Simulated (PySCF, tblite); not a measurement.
Isomers of C3H7FN2Si2, one GFN2-xTB conformer each. Single-point energies are computed at PBE0/pcSseg-1 (PySCF, gas phase, no added dispersion term), electronic only.

| SMILES | GFN2-xTB relative energy (kcal/mol) |
| --- | --- |
| N#C/C=C\N([SiH3])[SiH2]F | 0.0 |
| Fc1cc([SiH3])n([SiH3])n1 | 27.8 |

Conformers: `[N:1]#[C:2]/[CH:3]=[CH:4]\[N:5]([SiH3:6])[SiH2:7][F:8]` with C3–C4–N5–Si6 0°, C4–N5–Si7–F8 0°.

What does PBE0/pcSseg-1 give for the same structures?

```csv
SMILES,PBE0/pcSseg-1 E (Eh),PBE0/pcSseg-1 (kcal/mol),GFN2-xTB (kcal/mol),point group
N#C/C=C\N([SiH3])[SiH2]F,-906.25026,0.0,0.0,Cs
Fc1cc([SiH3])n([SiH3])n1,-906.18073,43.6,27.8,–
```

Both levels put the same isomer lowest. As drawn, the lower has a C≡N group, an Si–F bond and a C=C bond outside aromatic rings, which the higher lacks; the higher has an aromatic ring, an N–N linkage and an Si–C bond, which the lower lacks.

Which frontier levels, dipoles and rotational constants go with these structures?

```tsv
SMILES	HOMO (eV, PBE0/pcSseg-1)	LUMO (eV)	dipole (D)	A, B, C (MHz)
N#C/C=C\N([SiH3])[SiH2]F	-6.94	-0.99	3.85	2854, 850.8, 666.2
Fc1cc([SiH3])n([SiH3])n1	-7.45	-0.56	3.22	1902, 1132, 721.6
```

What happens when harmonic zero-point energies from GFN2-xTB frequencies are added?

```tsv
SMILES	ZPE (kcal/mol)	electronic (kcal/mol)	with ZPE (kcal/mol)
N#C/C=C\N([SiH3])[SiH2]F	57.1	0.0	0.0
Fc1cc([SiH3])n([SiH3])n1	55.8	43.6	42.4
```

The zero-point energies span 1.3 kcal/mol. The order is unchanged.

Wall-clock times with 15 atoms in the input: PBE0/pcSseg-1 NMR shielding in PySCF (2 runs), 27 to 39 s each. They ran on one thread of Arm Neoverse V2 or Intel Xeon Platinum 8375C. Each time covers all that its run computed. The hosts were shared with other jobs.
